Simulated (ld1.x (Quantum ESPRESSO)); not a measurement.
**LDA (PZ) PAW dataset for titanium, scalar-relativistic all-electron reference.**

ld1.x (Quantum ESPRESSO) 7.5 input, shortened:

```
&input
   title='Ti', zed=22., rel=1, dft='PZ', iswitch=3,
   config='[Ar] 3d2 4s0.5 4p0'
 /
 &inputp
   pseudotype=3, lpaw=.true., tm=.true., lloc=-1, rcloc=2.10,
   nlcc=.true., rcore=1.10,
   which_augfun='BESSEL', rmatch_augfun=2.10
 /
6
4S  1  0   0.50   0.00  2.15  2.40  0.0
4S  1  0   0.00  -0.45  2.15  2.40  0.0
4P  2  1   0.00   0.00  2.55  3.05  0.0
4P  2  1   0.00  -0.25  2.55  3.05  0.0
3D  3  2   2.00   0.00  2.35  2.90  0.0
3D  3  2   0.00   0.85  2.35  2.90  0.0
 &test
   configts(1)='3d2 4s0.5 4p0'
 /
```

All-electron outer shells of the reference configuration (LDA (PZ), scalar-relativistic, ld1.x):

| shell | level (eV) | outermost node (bohr) | outermost maximum (bohr) |
| --- | --- | --- | --- |
| 3p | -50.33 | 0.37 | 0.90 |
| 3d | -15.68 | – | 0.97 |
| 4s | -13.81 | 1.24 | 2.64 |
| 4p | -9.63 | 1.36 | 3.15 |

What the tests gave:

```
Cutoffs needed                            : 10 Ry and 12 Ry (the cutoffs (Ry, on a coarse ladder) from which the occupation-weighted sum of valence levels, in a spherical-Bessel basis at the reference potential, stays within 10 and 1 mRy of its value at 400 Ry)
Ghost test                                : ghost state, extra bound levels that the all-electron valence spectrum of the same l lacks: s at -22.7 eV; a true bound ghost makes a file unfit for plane-wave use (spherical-Bessel basis up to 400 Ry, 20 bohr box)
Configuration tests                       : test run stopped at test 1 of 9 (negative rho)
Lowest eigenvalue of the overlap operator : 0.54 (s channel)
```

Generation and tests took about 1.5 s on one core of a shared server CPU.
